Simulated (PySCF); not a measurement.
**Substituent chemical shifts**

Parent skeleton `[CH3:1][NH2+:2][CH3:3]`; one hydrogen on atom 1 is replaced by X. Hydrogens on one atom are averaged.

Method: shieldings: GIAO PBE0/pcSseg-1, coordinates at the GFN2-xTB level, in PySCF 2.14.0 with density-fitted response routines (isolated molecule, one conformer, averaged over atoms made equivalent by symmetry, fast rotation or ring inversion, non-relativistic Hamiltonian).

Referencing at the same level of theory: $^{13}$C, $^{1}$H against TMS; $^{15}$N vs NH3.

Parent (X = H): C1 39.2, N2 54.9, C3 39.2, H(C1) 3.44, H(C3) 3.44 ppm. Effects are Δδ = δ(X) − δ(H), positive for deshielding.

(1) Give Δδ (ppm) for X = OC2H5, CH2CF3, CHF2, nPr, OSiMe3, C2H5, cPent, tBu, cPr.

(2) Which position responds most, and to which substituents?

## Answers

(1) 
```tsv
X	SMILES	C1	N2	C3	H(C1)	H(C3)
OC2H5	CCOC[NH2+]C	+47.6	+21.5	-7.3	+1.52	-0.07
CH2CF3	C[NH2+]CCC(F)(F)F	+10.7	+5.2	+0.7	+0.39	+0.08
CHF2	C[NH2+]CC(F)F	+18.7	-3.4	-2.3	+0.25	+0.08
nPr	CCCC[NH2+]C	+19.9	+16.3	-2.7	+0.00	-0.20
OSiMe3	C[NH2+]CO[Si](C)(C)C	+42.7	+23.9	-7.4	+1.78	-0.08
C2H5	CCC[NH2+]C	+19.4	+16.2	-1.6	-0.20	-0.05
cPent	C[NH2+]CC1CCCC1	+23.1	+15.4	-1.9	-0.17	-0.11
tBu	C[NH2+]CC(C)(C)C	+28.8	+5.2	-2.5	-0.47	-0.13
cPr	C[NH2+]CC1CC1	+24.0	+18.4	-2.6	-0.27	-0.13
```

(2) C1: from +10.7 ppm with CH2CF3 to +47.6 ppm with OC2H5.

Experimental scales use liquid or dissolved standards, which lie at an offset from isolated NH3 (liquid NH3: subtract about 20 ppm).

Timing: 10 timed runs behind this (PBE0/pcSseg-1 NMR shielding; inputs of 11 to 24 atoms) took 4.1 to 43 s of wall time each (median 21 s), on one thread of Arm Neoverse V1 or Arm Neoverse V2 (where recorded). Some hosts were shared with other jobs.
